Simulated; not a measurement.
## Worked example: the enthalpy of C3H7I + HOI → C3H6I2 + H2O

Species: C3H7I (2-iodopropane) `CC(C)I`, singlet; HOI (hypoiodous acid) `OI`, singlet; C3H6I2 (1,2-diiodopropane) `CC(I)CI`, singlet; H2O (water) `O`, singlet. The partners trade H for I: C–H and O–I bonds give way to C–I and O–H.

Shapes, held fixed at every level: PBE0-D4/def2-TZVP. Flexible molecules stand in one conformer, not always the lowest. Programs: an electronic-structure code. The zero-point and thermal terms to 298 K, harmonic and unscaled (PBE0-D4/def2-TZVP), stand in the table.

At r2SCAN0-D4/def2-TZVPP; 1 Eh = 2625.50 kJ/mol:

| species | energy (Eh) | H(298 K) − E (kJ/mol) | tabulated ΔfH (kJ/mol) |
| --- | --- | --- | --- |
| C3H7I | -416.300824 | 263.1 | -40.3 |
| HOI | -373.569368 | 43.6 | -61.3 |
| C3H6I2 | -713.501471 | 241.2 | +35.6 |
| H2O | -76.411988 | 66.4 | -241.8 |

Problem. Work out the reaction enthalpy at 298 K from the calculation and from the table of heats.

Solution. 
1. Electronic: (-713.501471) + (-76.411988) − [(-416.300824) + (-373.569368)] = -0.043267 Eh = -113.6 kJ/mol.
2. Zero-point and thermal: (241.2) + (66.4) − [(263.1) + (43.6)] = +0.9 kJ/mol.
3. Computed ΔH = -112.7 kJ/mol.
4. From the heats of formation (Active Thermochemical Tables, CRC Handbook of Chemistry and Physics): (35.6) + (-241.8) − [(-40.3) + (-61.3)] = -104.6 kJ/mol.
5. Computed less tabulated: -8.1 kJ/mol. Tabulated heats carry uncertainties of their own.

For atoms past krypton def2 sets carry core potentials with scalar relativity.

Run times: 8 timed runs behind this (inputs of 3 to 11 atoms) took 0.4 s to 2.3 min of wall time each (median 4.4 s), on 2 to 4 threads of various AMD EPYC and Arm Neoverse processors (where recorded), plus one NVIDIA H100 GPU for 2 of the runs. Some hosts and some GPUs were shared, and the program was a development build.
